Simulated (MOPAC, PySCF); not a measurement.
C9H10BNSi, SMILES `c1ccnc2cc([SiH3])cc(B)c21`, neutral singlet in the gas phase. 

Cartesian coordinates (Å):
SMILES: Bc1cc([SiH3])cc2ncccc12
```xyz
22

B      0.7476     2.6620    -0.8313
C      0.2018     1.2889    -0.3904
C     -1.1885     1.1540    -0.2287
C     -1.8213    -0.0568     0.1777
Si    -3.7003    -0.1516     0.3719
C     -1.0110    -1.1647     0.4258
C      0.4085    -1.1098     0.2835
N      1.1113    -2.2513     0.5506
C      2.4278    -2.2086     0.4209
C      3.1460    -1.0478     0.0216
C      2.4440     0.1159    -0.2517
C      1.0264     0.1253    -0.1279
H     -0.0409     3.5685    -1.0266
H      1.9326     2.8840    -0.9929
H     -1.8098     2.0427    -0.4300
H     -4.0787    -1.5341     0.8239
H     -4.3792     0.1533    -0.9365
H     -4.1734     0.8571     1.3842
H     -1.4275    -2.1338     0.7431
H      2.9777    -3.1421     0.6416
H      4.2423    -1.0837    -0.0660
H      2.9645     1.0325    -0.5629
```
Charge 0, multiplicity 1.

All levels are single points at this geometry (PBE-D3(BJ)/def2-SVP); Pople sets use spherical d functions. Orbital energies aren't observables, and empty levels follow the basis.

AM1 in MOPAC gives gap (eV) = 8.32.

Q: Estimate the gap (eV) from each of these levels: PBE-D3(BJ)/def2-TZVP in PySCF; B3LYP/3-21G in PySCF; B3LYP/6-31G* in PySCF; B3LYP/LANL2DZ in PySCF; BP86/6-31G* in PySCF; M06-2X/6-31G* in PySCF; PBE/6-31G* in PySCF; SVWN5/6-31G* in PySCF; HF/3-21G in PySCF; HF/6-31G* in PySCF; HF/STO-3G in PySCF; PM3 in MOPAC.

A: 
| level | gap (eV) |
|---|---|
| PBE-D3(BJ)/def2-TZVP in PySCF | 2.75 |
| B3LYP/3-21G in PySCF | 4.41 |
| B3LYP/6-31G* in PySCF | 4.36 |
| B3LYP/LANL2DZ in PySCF | 4.35 |
| BP86/6-31G* in PySCF | 2.78 |
| M06-2X/6-31G* in PySCF | 6.48 |
| PBE/6-31G* in PySCF | 2.74 |
| SVWN5/6-31G* in PySCF | 2.61 |
| HF/3-21G in PySCF | 9.81 |
| HF/6-31G* in PySCF | 9.77 |
| HF/STO-3G in PySCF | 10.86 |
| PM3 in MOPAC | 8.03 |
